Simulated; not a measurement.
Gas-phase electronic energies from the program, PBE0-D4/def2-TZVP geometries. CCSD(T)/CBS adds triple-zeta CCSD(T) − MP2 to the extrapolated MP2 energy (def2 sets, frozen cores). DFT in def2-TZVPP. B3LYP here is the variant with VWN-RPA as its local correlation; programs differ in this. HSE06 is defined as in plane-wave codes. def2 core potentials past Kr. For As, Cd outer-core shells are correlated without core-valence functions, which leaves a few kJ/mol of doubt a bond. Scalar relativity is left out up to krypton. Each species was taken in one conformer, which may not be the lowest.

Reaction (ligand exchange at the Si–C bond): `C[AsH]C[SiH3]` + `[OH][Cd][F]` → `[F][Cd][O][SiH3]` + `C[AsH]C`

```tsv
level	ΔE (kJ/mol)	difference from CCSD(T)/CBS
PBE-D4	-87.5	14.8
revPBE-D4	-85.9	16.4
BLYP-D4	-98.0	4.3
r2SCAN-D4	-102.6	-0.3
B97M-V	-107.8	-5.5
PBE0-D4	-95.9	6.4
B3LYP-D4	-104.7	-2.4
r2SCAN0-D4	-106.5	-4.2
HSE06-D4	-95.9	6.4
BHLYP-D4	-115.7	-13.4
CAM-B3LYP-D4	-110.5	-8.2
ωB97X-V	-106.4	-4.1
ωB97M-V	-104.8	-2.5
B2PLYP	-110.5	-8.2
PBE-QIDH	-105.8	-3.5
PBE	-90.7	11.6
BLYP	-104.2	-1.9
r2SCAN	-103.5	-1.2
PBE0	-98.8	3.5
B3LYP	-109.7	-7.4
r2SCANh	-105.2	-2.9
r2SCAN0	-107.7	-5.4
HSE06	-98.5	3.8
BHLYP	-119.9	-17.6
CAM-B3LYP	-113.5	-11.2
LC-ωPBE	-104.8	-2.5
RPA@PBE/def2-TZVPP	-106.4	-4.1
HF/def2-SVP	-133.3	-31.0
MP2/def2-SVP	-112.8	-10.5
CCSD(T)/def2-SVP	-111.0	-8.7
HF/def2-TZVPP	-135.7	-33.4
MP2/def2-TZVPP	-106.7	-4.4
SCS-MP2/def2-TZVPP	-112.7	-10.4
CCSD/def2-TZVPP	-111.0	-8.7
CCSD(T)/def2-TZVPP	-107.1	-4.8
HF/def2-QZVPP	-136.2	-33.9
MP2/def2-QZVPP	-104.2	-1.9
SCS-MP2/def2-QZVPP	-110.3	-8.0
HF/CBS(def2)	-136.3	-34.0
CCSD/CBS(def2)	-106.2	-3.9
CCSD(T)/CBS	-102.3	0
```

What do rigid-rotor, harmonic-oscillator terms from PBE0-D4/def2-TZVP frequencies (298.15 K, 1 bar) make of the CCSD(T)/CBS value? (Best estimate.)

Computed: ΔZPE = +3.2 kJ/mol, ΔH = -99.7 kJ/mol, ΔS = 7 J/(mol·K), ΔG = -101.9 kJ/mol. Modes under 50 cm⁻¹ make the entropy rough.

Largest T1 diagnostic among the species: 0.017.

The D4 term adds +4.9 kJ/mol with B3LYP and +2.8 kJ/mol with PBE0; it sums over pairs of atoms, weighted by their polarisabilities, and B3LYP, whose exchange is more repulsive, gets the larger term. From PBE to PBE0 (25 % exact exchange), in def2-TZVPP and without D4, ΔE moves by −8.1 kJ/mol. In def2-TZVPP, CCSD(T) changes the Hartree–Fock value by +28.7 kJ/mol (the triples alone add +3.9 kJ/mol) and MP2 changes it by +29.0 kJ/mol.

CCSD(T)/CBS has its own doubt, a few kJ/mol and more with outer-core shells, so smaller differences from it don't rank the levels.

Wall-clock times of runs on species here (4 to 13 atoms): revPBE-D4/def2-TZVPP single point (4 runs), 1.2 to 3.3 s each on 2 to 4 threads; LC-wPBE/def2-TZVPP single point (2 runs), 1.4 to 4.4 s each on 4 threads; HSE06-D4/def2-TZVPP single point, 4.4 s on 2 threads; CCSD(T)/def2-SVP single point (4 runs), 1.9 to 11 s each on 2 to 4 threads; wB97M-V/def2-TZVPP single point (4 runs), 5.5 to 18 s each on 2 to 4 threads; CCSD(T)/def2-TZVPP single point (4 runs), 13 s to 4.1 min each on 2 to 4 threads. They ran on Arm Neoverse V2 or virtual AMD Turin (where recorded). Some hosts were shared, and the program was a development build.
